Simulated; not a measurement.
Start from `[TeH]C1O[SiH2]1` and change one atom or group to get `FC1O[SiH2]1`.

PBE0-D4/def2-TZVP geometries, multiplicity 1.

Elements past krypton have def2 core potentials.

```tsv
property	`[TeH]C1O[SiH2]1`
LUMO energy (B3LYP/def2-TZVPP) / eV	-1.41
HOMO–LUMO gap (PBE0/def2-TZVPP) / eV	5.07
size of the dipole moment (ωB97M-V/def2-TZVPP) / D	2.17
HOMO energy (PBE0/def2-TZVPP) / eV	-6.27
HOMO–LUMO gap (B3LYP/def2-TZVPP) / eV	4.65
HOMO–LUMO gap (ωB97M-V/def2-TZVPP) / eV	8.95
```

Task: Give the same properties after the change, and the shifts. (Best estimate.)

Result: the program gave:
| property | `FC1O[SiH2]1` | shift |
| --- | --- | --- |
| LUMO energy (B3LYP/def2-TZVPP) / eV | -1.15 | 0.26 |
| HOMO–LUMO gap (PBE0/def2-TZVPP) / eV | 6.75 | 1.68 |
| size of the dipole moment (ωB97M-V/def2-TZVPP) / D | 2.67 | 0.50 |
| HOMO energy (PBE0/def2-TZVPP) / eV | -7.65 | -1.38 |
| HOMO–LUMO gap (B3LYP/def2-TZVPP) / eV | 6.30 | 1.65 |
| HOMO–LUMO gap (ωB97M-V/def2-TZVPP) / eV | 10.77 | 1.82 |

With PBE0 the HOMO falls by 1.38 eV and the LUMO rises by 0.30 eV, so the gap widens by about 1.68 eV. PBE moves the HOMO by -1.07 eV and ωB97M-V by -1.53 eV. Dipoles are sizes alone; their direction can turn.

B3LYP here is the variant with VWN-RPA as its local correlation; programs differ in this.

Spin–orbit coupling is left out; it splits and shifts lone-pair levels of the heavy atoms by tenths of an eV.

Positive LUMOs are unbound, so they and the gaps depend on the basis.

Wall-clock times of runs on species here (7 to 8 atoms): PBE0-D4/def2-TZVPP single point (2 runs), 2.2 to 2.5 s each on 2 to 4 threads; B97M-V/def2-TZVPP single point, 8 s on 2 threads; PBE0-D4/def2-TZVP relaxation (2 runs), 21 to 36 s each on 2 to 4 threads; PBE0-D4/def2-TZVP vibrational analysis, 78 s on 2 threads. The processor was Arm Neoverse V1. The hosts were shared, so the times are rough. The program was a development build.
